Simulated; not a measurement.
Input for the program:
Input:
```yaml
crystal:
  periodic: [false, false, false]
  atoms:
    - {symbol: Sb, position_ang: [0.00321780, -0.00060931, 0.45841300]}
    - {symbol: Cl, position_ang: [-1.88737745, -1.03661953, -0.44656592]}
    - {symbol: Cl, position_ang: [0.04063205, 2.15098423, -0.45586257]}
    - {symbol: Cl, position_ang: [1.83709199, -1.11253676, -0.47281051]}
basis:
  gaussian:
    orbitals: def2-SVP
hamiltonian:
  xc: cam_b3lyp
total_charge: 1
magnetization: {spin_polarized: true, initial_magnetization: 1}
```

Q: What is the computed <S^2> (CAM-B3LYP/def2-SVP run with an electronic-structure code)?

A: 0.765

Q: Estimate the total energy that CAM-B3LYP/def2-SVP returns for this input.

A: -1620.1680 Eh

Q: Predict the number of basis functions from CAM-B3LYP/def2-SVP.

A: 80
